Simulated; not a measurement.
Values are calculated unless marked as measured or tabulated.
All-electron atom: No0.5+ in [Xe] 4f14 5d9.5 5f14 6s2 6p6 7s2 (fractional occupations, a model configuration). Code: a radial shooting solver on a logarithmic mesh with Libxc functionals. Model: Dirac Kohn-Sham, PBE, spin-unpolarised, spherical densities, point nucleus; open shells are shared between the two j in proportion to 2j + 1.

Normalised radial functions P(r) = r R(r) (large component), r in bohr:

| r | 6s1/2 | 6p1/2 | 7s1/2 |
|---|---|---|---|
| 0.0007958 | 0.0865 | 0.0177 | 0.0260 |
| 0.001096 | 0.1026 | 0.0228 | 0.0309 |
| 0.001497 | 0.1192 | 0.0295 | 0.0359 |
| 0.002062 | 0.1357 | 0.0387 | 0.0408 |
| 0.002839 | 0.1489 | 0.0514 | 0.0448 |
| 0.00391 | 0.1545 | 0.0685 | 0.0465 |
| 0.005385 | 0.1459 | 0.0914 | 0.0439 |
| 0.007356 | 0.1163 | 0.1197 | 0.0350 |
| 0.01013 | 0.0570 | 0.1534 | 0.0172 |
| 0.01395 | -0.0326 | 0.1857 | -0.0098 |
| 0.01921 | -0.1376 | 0.2018 | -0.0414 |
| 0.02646 | -0.2160 | 0.1767 | -0.0650 |
| 0.03614 | -0.2033 | 0.0863 | -0.0611 |
| 0.04978 | -0.0489 | -0.0760 | -0.0146 |
| 0.06855 | 0.1956 | -0.2397 | 0.0590 |
| 0.0944 | 0.3127 | -0.2512 | 0.0939 |
| 0.13 | 0.0767 | -0.0004 | 0.0224 |
| 0.1776 | -0.3372 | 0.3250 | -0.1019 |
| 0.2446 | -0.3517 | 0.2970 | -0.1037 |
| 0.3368 | 0.2504 | -0.2161 | 0.0794 |
| 0.4638 | 0.6124 | -0.5521 | 0.1787 |
| 0.6388 | -0.0066 | -0.0871 | -0.0259 |
| 0.8797 | -0.9005 | 0.7229 | -0.2705 |
| 1.202 | -1.0747 | 1.0286 | -0.1901 |
| 1.655 | -0.6424 | 0.7499 | 0.1807 |
| 2.279 | -0.2150 | 0.3295 | 0.5243 |
| 3.139 | -0.0384 | 0.0864 | 0.6119 |
| 4.322 | -0.0031 | 0.0121 | 0.4467 |
| 5.905 | -0.0001 | 0.0008 | 0.2112 |
| 8.132 | 0.0000 | 0.0000 | 0.0574 |
| 11.2 | 0.0000 | 0.0000 | 0.0077 |

6s1/2: eigenvalue -69.849 eV, 5 radial nodes at r = 0.0125, 0.0532, 0.138, 0.300, 0.637 bohr, <r> = 1.20 bohr, 90 % of the charge inside 1.71 bohr. 6p1/2: eigenvalue -44.578 eV, 4 radial nodes at r = 0.0434, 0.130, 0.300, 0.661 bohr, <r> = 1.34 bohr, 90 % of the charge inside 1.93 bohr. 7s1/2: eigenvalue -7.545 eV, 6 radial nodes at r = 0.0125, 0.0532, 0.137, 0.299, 0.621, 1.44 bohr, <r> = 3.44 bohr, 90 % of the charge inside 5.05 bohr.

The calculation behind this took 0.29 s of wall time on one thread (processor not recorded).
